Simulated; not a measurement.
Excited configurations of the einsteinium ion Es3+: one electron is placed in a higher orbital outside [Rn] 5f9. The ground configuration is [Rn] 5f10. All-electron calculation, Dirac Kohn-Sham, PBE, spin-unpolarised, spherical densities, finite nucleus; open shells are shared between the two j in proportion to 2j + 1; Fermi nuclear charge, rms radius 5.85 fm (estimated from 0.836 A^(1/3) + 0.57 fm). Program: a radial shooting solver on a logarithmic mesh with Libxc functionals. Excitation = E - E(ground); binding = E(ion) - E, where the ion is the core of charge +4; n* = 4/sqrt(2 binding) in atomic units, and the quantum defect is n - n*. Eigenvalue and <r> are those of j = l + 1/2.

| outer orbital | excitation (eV) | binding (eV) | n* | eigenvalue (eV) | <r> (bohr) |
|---|---|---|---|---|---|
| 6d | 11.637 | 29.955 | 2.696 | -24.564 | 2.299 |
| 6f | 27.730 | 13.862 | 3.963 | -11.558 | 4.437 |
| 7s | 11.632 | 29.959 | 2.696 | -26.203 | 2.888 |
| 7p | 18.975 | 22.617 | 3.102 | -18.824 | 3.706 |
| 7d | 26.569 | 15.023 | 3.807 | -13.019 | 4.963 |
| 7f | 32.463 | 9.129 | 4.883 | -7.919 | 7.669 |

The Delta-SCF ionisation energy is 41.592 eV (NIST Atomic Spectra Database: 38.8 eV, semi-empirical). Self-interaction in the functional shifts the binding energies and quantum defects, so they are the method's values and not measured ones. Spin polarisation and multiplet splitting are left out, so open shells lie too high by an amount that depends on their filling. Sharing an open shell by 2j + 1 raises it above the true ground level by a part of the spin-orbit splitting, which enters the differences from NIST.

Beside tabulated values, note that spin-unpolarised runs miss the spin-polarisation part of the exchange energy of open shells.

Timing: 8 timed runs behind this needed 0.25 to 0.3 s of wall time each (median 0.28 s), on one thread of Arm Neoverse N1. The hosts were shared with other jobs, which can slow a run.
